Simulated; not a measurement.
Valence configurations of Am+ (all share [Rn]). All-electron calculation, Dirac Kohn-Sham, PBE, spin-unpolarised, spherical densities, point nucleus; open shells fill j = l - 1/2 first. Program: a radial shooting solver on a logarithmic mesh with Libxc functionals. Energies are relative to 5f7 7s1; eigenvalues in eV.

| valence | E (eV) | e(5f5/2) | e(5f7/2) | e(6d3/2) | e(7p1/2) | e(7p3/2) |
|---|---|---|---|---|---|---|
| 5f7 7s1 | 0.000 | -9.010 | -7.865 | - | - | - |
| 5f6 7s2 | 0.489 | -13.834 | - | - | - | - |
| 5f6 6d1 7s1 | 1.874 | -12.327 | - | -8.130 | - | - |
| 5f7 6d1 | 2.083 | -7.843 | -6.707 | -6.263 | - | - |
| 5f6 7s1.5 7p0.5 | 2.316 | -14.343 | - | - | -6.967 | - |
| 5f8 | 2.494 | -5.228 | -4.181 | - | - | - |
| 5f7 7p1 | 3.254 | -10.041 | -8.892 | - | -6.361 | - |
| 5f6 7s1 7p1 | 4.159 | -14.843 | - | - | -7.219 | - |
| 5f5 6d1 7s2 | 6.522 | -17.642 | - | -10.274 | - | - |
| 5f4 7s1 7p3 | 31.690 | -28.719 | - | - | -9.995 | -8.192 |

NIST lists [Rn] 5f7 7s1 as the ground configuration; this level of theory agrees among the configurations tried. The energies are those of spherical spin-averaged densities, not of single terms.

Timing: 10 timed runs behind this needed 0.18 to 0.2 s of wall time each (median 0.19 s), on one thread (processor not recorded).
